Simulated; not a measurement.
Diborane mono Et (C2H10B2). Total charge 0; singlet. Geometry PBE0-D4/def2-SVP; atoms count from 1.

```
atom   x (Å)   y (Å)   z (Å)
  B1   0.443  -0.668   0.686
  B2   1.592  -0.621  -0.668
  C3  -0.907   0.148   0.743
  C4  -1.260   1.042  -0.438
  H5   0.760  -1.388   1.603
  H6   1.508   0.117   0.413
  H7   1.366   0.068  -1.630
  H8   2.590  -1.290  -0.595
  H9   0.557  -1.396  -0.446
 H10  -0.881   0.737   1.679
 H11  -1.713  -0.589   0.923
 H12  -1.341   0.467  -1.374
 H13  -2.220   1.559  -0.288
 H14  -0.494   1.815  -0.606
```

Another isomer (singlet) lies 0.51 eV lower at PBE0-D4/def2-TZVP; other spin states weren't run for this one.

Estimate the Mulliken populations from the PBE0/def2-TZVP orbitals of the program.


```
atom  charge (e)
  B1       -0.18
  B2       -0.25
  C3       -0.25
  C4       -0.35
  H5        0.03
  H6        0.17
  H7        0.03
  H8        0.03
  H9        0.17
 H10        0.12
 H11        0.12
 H12        0.12
 H13        0.13
 H14        0.12
```
Mulliken values depend strongly on the basis.

And the Mayer bond orders between heavy atoms (over 0.3)?

B1–B2 0.65 (1.78 Å); B1–C3 1.06 (1.58 Å); C3–C4 0.99 (1.52 Å).
